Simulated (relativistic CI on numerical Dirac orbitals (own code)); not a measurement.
**Level scheme of Hs⁴⁸⁺**

These numbers are calculated, not measured: Dirac-Coulomb-Breit CI, KLI orbitals optimised for each configuration, model QED (radiative potential, 1s self-energy scaled to tabulated hydrogen-like ionisation energies), unscaled Slater integrals (own radial code, finite nucleus).

Configuration list (outside the closed core [Kr]): 4d10 4f14, 4d10 4f13 5s, 4d10 4f12 5s2, 4d10 4f13 5p, 4d10 4f12 5s 5p, 4d9 4f14 5s, 4d10 4f13 5d, 4d9 4f13 5s2, 4d10 4f12 5p2, 4d10 4f12 5s 5d, 4d10 4f13 5f, 4d9 4f13 5s 5p, 4d10 4f12 5p 5d, 4d9 4f14 5p, 4d10 4f13 6s, 4d10 4f13 5g. Levels of other configurations are missing.

```
No.       Configuration  Term  J   E (eV)    %            jj configuration (%)
 41  4f12(1D) 5s<2D> 5p   3D°  1  844.166   41           4f7/2^6 5s 5p1/2 (98)
 42  4f12(1D) 5s<2D> 5p   3F°  3  844.341   27           4f7/2^6 5s 5p1/2 (99)
 43  4f12(1D) 5s<2D> 5p   3F°  2  844.497   25           4f7/2^6 5s 5p1/2 (98)
 44        4d10 4f13 5d   3H°  5  846.023   49             4f7/2^7 5d3/2 (100)
 45        4d10 4f13 5d   3F°  3  847.656   42              4f7/2^7 5d3/2 (99)
 46        4d10 4f13 5d   3G°  4  849.208   45              4f7/2^7 5d3/2 (99)
 47  4f12(1S) 5s<2S> 5p   3P°  0  849.985   60           4f7/2^6 5s 5p1/2 (98)
 48         4d9 4f14 5s    3D  3  853.992  100                4d5/2^5 5s (100)
 49         4d9 4f14 5s    1D  2  856.100   58                4d5/2^5 5s (100)
 50  4f12(3H) 5s<4H> 5p   5I°  5  856.934   27  4f5/2^5 4f7/2^7 5s 5p1/2 (100)
 51  4f12(1S) 5s<2S> 5p   3P°  1  857.333   40           4f7/2^6 5s 5p1/2 (97)
 52  4f12(1G) 5s<2G> 5p   3G°  4  859.278   24  4f5/2^5 4f7/2^7 5s 5p1/2 (100)
 53  4f12(3F) 5s<4F> 5p   5G°  3  860.048   29  4f5/2^5 4f7/2^7 5s 5p1/2 (100)
 54  4f12(3H) 5s<4H> 5p   5I°  6  864.069   31   4f5/2^5 4f7/2^7 5s 5p1/2 (99)
 55  4f12(3H) 5s<4H> 5p   3H°  5  864.417   27   4f5/2^5 4f7/2^7 5s 5p1/2 (99)
 56     4d10 4f12 5s 5p   3G°  4  865.419   28   4f5/2^5 4f7/2^7 5s 5p1/2 (99)
 57  4f12(3F) 5s<4F> 5p   5F°  2  865.917   23   4f5/2^5 4f7/2^7 5s 5p1/2 (98)
 58  4f12(3F) 5s<4F> 5p   3G°  5  867.081   28  4f5/2^5 4f7/2^7 5s 5p1/2 (100)
 59  4f12(3F) 5s<2F> 5p   1G°  4  867.206   21   4f5/2^5 4f7/2^7 5s 5p1/2 (99)
 60  4f12(1G) 5s<2G> 5p   3G°  3  867.755   27   4f5/2^5 4f7/2^7 5s 5p1/2 (99)
 61  4f12(3F) 5s<4F> 5p   5G°  4  867.978   30   4f5/2^5 4f7/2^7 5s 5p1/2 (99)
 62  4f12(3F) 5s<2F> 5p   3G°  3  868.226   27   4f5/2^5 4f7/2^7 5s 5p1/2 (99)
 63  4f12(1I) 5s<2I> 5p   3K°  6  868.763   39   4f5/2^5 4f7/2^7 5s 5p1/2 (99)
 64  4f12(3F) 5s<2F> 5p   3F°  2  869.405   29   4f5/2^5 4f7/2^7 5s 5p1/2 (99)
 65  4f12(3P) 5s<4P> 5p   5D°  1  871.078   42   4f5/2^5 4f7/2^7 5s 5p1/2 (99)
 66  4f12(3P) 5s<4P> 5p   3D°  3  874.903   29   4f5/2^5 4f7/2^7 5s 5p1/2 (98)
 67  4f12(3P) 5s<2P> 5p   3D°  2  875.009   25   4f5/2^5 4f7/2^7 5s 5p1/2 (95)
 68  4f12(3P) 5s<2P> 5p   3P°  1  875.599   31   4f5/2^5 4f7/2^7 5s 5p1/2 (91)
 69  4f12(1I) 5s<2I> 5p   3K°  7  875.783   39   4f5/2^5 4f7/2^7 5s 5p1/2 (98)
 70  4f12(1I) 5s<2I> 5p   3H°  6  875.827   38   4f5/2^5 4f7/2^7 5s 5p1/2 (98)
```

Energies count from the lowest computed level; ° marks odd parity. Percentages are summed over parent terms; the parents shown are those of the largest component, closed shells are left out there, and <> holds an intermediate term. Filled j subshells are mostly left out of the jj labels.

The mean weight of the leading LS term, summed over parents, in these 30 levels is 36 %, and that of the leading jj configuration (from the same eigenvectors) 98 %, so jj coupling describes them better and the LS labels are nominal.

At this charge energies of transitions that change n are usually good to better than 1 %, and those within a shell (Δn = 0) to a few per cent.

LS names give the leading component of a level, which can be under half, so a name can repeat, a term be missing and a line seem to break the LS rules.

Time and hardware: the calculation behind this needed 2.6 s on one thread (processor not recorded).
